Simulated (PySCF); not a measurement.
Isomers of C6H15NSSi.

All values: PBE0/pcSseg-1 (PySCF) at GFN2-xTB geometries, gas phase, one conformer each.

Question: Rank by the highest IAO charge on any atom, lowest value first.
A. `[H]/[N:5]=[C:4](/[CH:2]([CH3:1])[CH3:3])[CH2:6][CH2:7][S:8][SiH3:9]` with C1–C2–C4–N5 -115°, C2–C4–C6–C7 176°, C4–C6–C7–S8 -176°, C6–C7–S8–Si9 -73°
B. `[CH3:1][NH:2][SiH2:3][CH2:4]/[C:5]([CH3:6])=[CH:7]\[S:8][CH3:9]` with C1–N2–Si3–C4 60°, N2–Si3–C4–C5 -176°, Si3–C4–C5–C6 -80°, C5–C7–S8–C9 167°
C. `[CH2:1]=[CH:2][C@@:3]([CH3:4])([NH2:5])[CH2:6][SiH2:7][S:8][CH3:9]` with C1–C2–C3–C4 7°, C2–C3–N5–H -63° and 178°, C2–C3–C6–Si7 55°, C3–C6–Si7–S8 180°, C6–Si7–S8–C9 180°
D. `[CH3:1][CH2:2][NH:3][SiH2:4][C@H:5]([CH3:6])[C:7]([CH3:8])=[S:9]` with C1–C2–N3–Si4 -152°, C2–N3–Si4–C5 169°, N3–Si4–C5–C6 170°, Si4–C5–C7–C8 -96°

Answer: A (+0.538 e), C (+0.686 e), B (+0.891 e), D (+0.910 e).

Question: Rank by HOMO–LUMO gap, lowest first.
A. `[CH2:1]=[CH:2][C@@:3]([CH3:4])([NH2:5])[CH2:6][SiH2:7][S:8][CH3:9]` with C1–C2–C3–C4 7°, C2–C3–N5–H -63° and 178°, C2–C3–C6–Si7 55°, C3–C6–Si7–S8 180°, C6–Si7–S8–C9 180°
B. `[H]/[N:5]=[C:4](/[CH:2]([CH3:1])[CH3:3])[CH2:6][CH2:7][S:8][SiH3:9]` with C1–C2–C4–N5 -115°, C2–C4–C6–C7 176°, C4–C6–C7–S8 -176°, C6–C7–S8–Si9 -73°
C. `[CH3:1][CH2:2][NH:3][SiH2:4][C@H:5]([CH3:6])[C:7]([CH3:8])=[S:9]` with C1–C2–N3–Si4 -152°, C2–N3–Si4–C5 169°, N3–Si4–C5–C6 170°, Si4–C5–C7–C8 -96°
D. `[CH3:1][NH:2][SiH2:3][CH2:4]/[C:5]([CH3:6])=[CH:7]\[S:8][CH3:9]` with C1–N2–Si3–C4 60°, N2–Si3–C4–C5 -176°, Si3–C4–C5–C6 -80°, C5–C7–S8–C9 167°

Answer: C (4.38 eV), D (6.18 eV), A (6.70 eV), B (6.88 eV).

Question: Rank by HOMO energy, highest first.
A. `[CH3:1][CH2:2][NH:3][SiH2:4][C@H:5]([CH3:6])[C:7]([CH3:8])=[S:9]` with C1–C2–N3–Si4 -152°, C2–N3–Si4–C5 169°, N3–Si4–C5–C6 170°, Si4–C5–C7–C8 -96°
B. `[CH2:1]=[CH:2][C@@:3]([CH3:4])([NH2:5])[CH2:6][SiH2:7][S:8][CH3:9]` with C1–C2–C3–C4 7°, C2–C3–N5–H -63° and 178°, C2–C3–C6–Si7 55°, C3–C6–Si7–S8 180°, C6–Si7–S8–C9 180°
C. `[H]/[N:5]=[C:4](/[CH:2]([CH3:1])[CH3:3])[CH2:6][CH2:7][S:8][SiH3:9]` with C1–C2–C4–N5 -115°, C2–C4–C6–C7 176°, C4–C6–C7–S8 -176°, C6–C7–S8–Si9 -73°
D. `[CH3:1][NH:2][SiH2:3][CH2:4]/[C:5]([CH3:6])=[CH:7]\[S:8][CH3:9]` with C1–N2–Si3–C4 60°, N2–Si3–C4–C5 -176°, Si3–C4–C5–C6 -80°, C5–C7–S8–C9 167°

Answer: D (-5.63 eV), A (-6.12 eV), B (-6.57 eV), C (-6.88 eV).

All values together:

```
                  SMILES  μ (D)  HOMO (eV)  LUMO (eV)  lowest IAO charge (e)  highest IAO charge (e)  lowest Hirshfeld charge (e)  highest Hirshfeld charge (e)
 C=C[C@@](C)(N)C[SiH2]SC   2.23      -6.57       0.13             -0.576 (N)             +0.686 (Si)                   -0.229 (N)                   +0.302 (Si)
     CN[SiH2]C/C(C)=C\SC   0.42      -5.63       0.54             -0.674 (N)             +0.891 (Si)                   -0.247 (N)                   +0.359 (Si)
[H]/N=C(\CCS[SiH3])C(C)C   1.76      -6.88       0.00             -0.459 (N)             +0.538 (Si)                   -0.239 (N)                   +0.295 (Si)
 CCN[SiH2][C@H](C)C(C)=S   2.97      -6.12      -1.74             -0.678 (N)             +0.910 (Si)                   -0.238 (N)                   +0.370 (Si)
```

Conformers: `[CH2:1]=[CH:2][C@@:3]([CH3:4])([NH2:5])[CH2:6][SiH2:7][S:8][CH3:9]` with C1–C2–C3–C4 7°, C2–C3–N5–H -63° and 178°, C2–C3–C6–Si7 55°, C3–C6–Si7–S8 180°, C6–Si7–S8–C9 180°; `[CH3:1][NH:2][SiH2:3][CH2:4]/[C:5]([CH3:6])=[CH:7]\[S:8][CH3:9]` with C1–N2–Si3–C4 60°, N2–Si3–C4–C5 -176°, Si3–C4–C5–C6 -80°, C5–C7–S8–C9 167°; `[H]/[N:5]=[C:4](/[CH:2]([CH3:1])[CH3:3])[CH2:6][CH2:7][S:8][SiH3:9]` with C1–C2–C4–N5 -115°, C2–C4–C6–C7 176°, C4–C6–C7–S8 -176°, C6–C7–S8–Si9 -73°; `[CH3:1][CH2:2][NH:3][SiH2:4][C@H:5]([CH3:6])[C:7]([CH3:8])=[S:9]` with C1–C2–N3–Si4 -152°, C2–N3–Si4–C5 169°, N3–Si4–C5–C6 170°, Si4–C5–C7–C8 -96°.

Run times: 4 timed runs behind this (PBE0/pcSseg-1 NMR shielding; inputs of 24 atoms) took 56 s to 3.2 min of wall time each, on one thread of various Arm Neoverse and Intel Xeon processors. The hosts were shared with other jobs.
